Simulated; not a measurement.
Initial-state core-level shifts of neutral plutonium when its valence configuration changes from [Rn] 5f6 7s2. All-electron calculation, Dirac Kohn-Sham, PBE, spin-unpolarised, spherical densities, point nucleus; open shells fill j = l - 1/2 first. Program: a radial shooting solver on a logarithmic mesh with Libxc functionals. Shifts are changes of the shell-averaged eigenvalues in eV (positive: less bound).

valence                  1s      3s      5p      6s
5f6 6d1 7s1          +0.530  +0.545  +0.567  +0.679
5f6 6d2              +0.801  +0.833  +0.875  +1.085
5f5.5 7s2 7p0.5      -2.958  -3.199  -3.137  -2.523
5f5.5 7s1 7p1.5      -4.019  -4.243  -4.187  -3.605
5f5 6d1 7s1 7p1      -5.077  -5.576  -5.402  -3.949
5f6 7s1 7p1          -1.091  -1.065  -1.074  -1.134
5f5.5 6d1 7s1 7p0.5  -2.071  -2.287  -2.209  -1.504
5f5 6d1 7s2          -4.004  -4.517  -4.340  -2.866

Cost: 9 timed runs behind this needed 0.31 to 0.41 s of wall time each (median 0.32 s), on one thread (processor not recorded).
